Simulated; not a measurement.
Values are calculated unless marked as measured or tabulated.
Rh4+, configuration [Kr] 4d4 4f1 (not the ground configuration).

Code: a radial shooting solver on a logarithmic mesh with Libxc functionals. Model: Dirac Kohn-Sham, BP86, spin-unpolarised, spherical densities, point nucleus; open shells fill j = l - 1/2 first.

Energy parts (eV):
total: -130090.387
kinetic: 135641.538
electron-nucleus: -312470.500
Hartree: 50484.039
exchange-correlation: -3745.465

Orbitals (lengths in bohr, moments of r in powers of bohr; <r^-3> diverges for s and p1/2):
orbital  occ.  eigenvalue (eV)  <r^-3>     <r^2>
1s1/2       2        -23093.52       -  0.001438
2s1/2       2        -3401.096       -   0.02368
2p1/2       2        -3153.632       -   0.01777
2p3/2       4        -3008.953    3022   0.01911
3s1/2       2        -658.4444       -    0.1744
3p1/2       2        -561.6433       -    0.1705
3p3/2       4        -536.7148   528.7    0.1800
3d3/2       4        -365.4587   79.84    0.1618
3d5/2       6        -360.5365   75.56    0.1647
4s1/2       2        -141.1742       -     1.042
4p1/2       2        -111.0063       -     1.195
4p3/2       4        -106.7947   89.63     1.256
4d3/2       4         -60.0260   9.450     1.872
4d5/2       0         -59.4550   8.915     1.901
4f5/2       1         -20.9206  0.2762     8.045
4f7/2       0         -20.9102  0.2742     8.060

The highest occupied level is 4f5/2 at -20.921 eV. The configuration is held as typed, so some empty levels lie below it. Summed over all electrons, <r^2> = 28.23 bohr^2, which gives a Langevin (diamagnetic) susceptibility term of -22.4 x 10^-6 cm^3/mol.

The run behind this needed 0.14 s on one thread (processor not recorded).
